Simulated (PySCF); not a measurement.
Averaged over atoms made equivalent by symmetry, fast rotation or ring inversion, relativity neglected, no solvent, a single conformation. GFN2-xTB geometry; NMR shieldings at PBE0/pcSseg-1/GIAO; PySCF 2.14.

Scale: 1H and 13C vs TMS (reference shieldings calculated alike). Acid and N–H amide carbonyl carbons lie up to 10 ppm further downfield in solution (hydrogen bonding). Shifts are as computed. Against solution values, carbons near 30 ppm lie about +3 ppm off and those near 130 ppm about +5 ppm; carbons on Cl a further +6 ppm. Of 1211 compounds with measured shifts, 218 miss one by over three times the rms of a fit or turn the order of signals round; such compounds aren't used in these exercises. Carbons bonded to Cl come out too deshielded. OH and NH positions are gas-phase values without hydrogen bonding to other molecules.

(1) Order these molecules by the shift of their most shielded carbon, lowest δ first.
A. FC=C1CC1
B. O[SiH2]O/C=C/F
C. O=C(/C=C/Cl)NC1CCC1
D. C=C=CCF

(2) Order these molecules by the shift of their most shielded carbon-bound hydrogen, lowest δ first.
A. C=C=CCF
B. O=C(/C=C/Cl)NC1CCC1
C. O[SiH2]O/C=C/F
D. FC=C1CC1

(3) How many 13C and 1H signals does each give (equivalence by symmetry and fast rotation, but not about amide C–N or C=N bonds)? `O=C(/C=C/Cl)NC1CCC1`, `FC=C1CC1`, `C=C=CCF`, `O[SiH2]O/C=C/F`

Results:

(1) A (5.1 ppm, three-membered-ring carbon), C (13.7 ppm, sp3 CH2 in a ring), D (79.7 ppm, terminal carbon of a cumulated C=C=C unit), B (138.2 ppm, alkene carbon bearing oxygen).

(2) D (1.28 ppm, hydrogen on a three-membered-ring carbon), B (1.75 ppm, hydrogen on an sp3 CH2 in a ring), A (5.06 ppm, hydrogen on a terminal carbon of a cumulated C=C=C unit), C (7.34 ppm, hydrogen on an alkene carbon bearing oxygen).

(3) O=C(/C=C/Cl)NC1CCC1: 6 C, 8 H; FC=C1CC1: 4 C, 3 H; C=C=CCF: 4 C, 3 H; O[SiH2]O/C=C/F: 2 C, 4 H.

Time and hardware: 4 timed runs behind this (PBE0/pcSseg-1 NMR shielding; inputs of 10 to 20 atoms) took 6.4 to 51 s of wall time each, on one thread of Arm Neoverse N1 or Arm Neoverse V1 (where recorded). Some hosts were shared with other jobs.
